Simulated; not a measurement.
Reactions of `C=[CH][GeH2][CH2]F`.

Gas-phase electronic energies from the program, PBE0-D4/def2-TZVP geometries. CBS: MP2 limit from def2 TZ/QZ plus the TZ coupled-cluster correction, frozen cores. This one scheme is used for every species. For Ge outer-core shells are correlated without core-valence functions, which leaves a few kJ/mol of doubt a bond. Scalar relativity is left out up to krypton. One conformer a species, not always the lowest.

**Question.** Order these by ΔE at CCSD(T)/CBS, lowest first. (An estimate is asked.)
A. `C=[CH][GeH2][CH2]F` + H₂S → `F[CH2][GeH2][SH]` + ethylene
B. `C=[CH][GeH2][CH2]F` + `O[SiH2][SiH3]` → `C=[CH][GeH2][OH]` + `FC[SiH2][SiH3]`
C. `C=[CH][GeH2][CH2]F` + `CB[SiH3]` → `C=CB(C)[SiH3]` + `F[CH2][GeH3]`
D. `C=[CH][GeH2][CH2]F` + NH₃ → `[NH2][GeH2][CH2]F` + ethylene
E. `C=[CH][GeH2][CH2]F` + `NBO` → `C=[CH][GeH3]` + `NBOCF`

**Answer.** A (-57.5 kJ/mol), C (-33.2 kJ/mol), D (-10.3 kJ/mol), E (+21.7 kJ/mol), B (+45.2 kJ/mol).

Largest T1 diagnostic: 0.012, for `O[SiH2][SiH3]`.

Wall times of runs on species here: PBE0-D4/def2-TZVP vibrational analysis (9 runs), 2.9 s to 2 min each. They ran on 2 to 4 threads of AMD EPYC 7R13 or Arm Neoverse V1 (where recorded). Some shared hosts; development build.
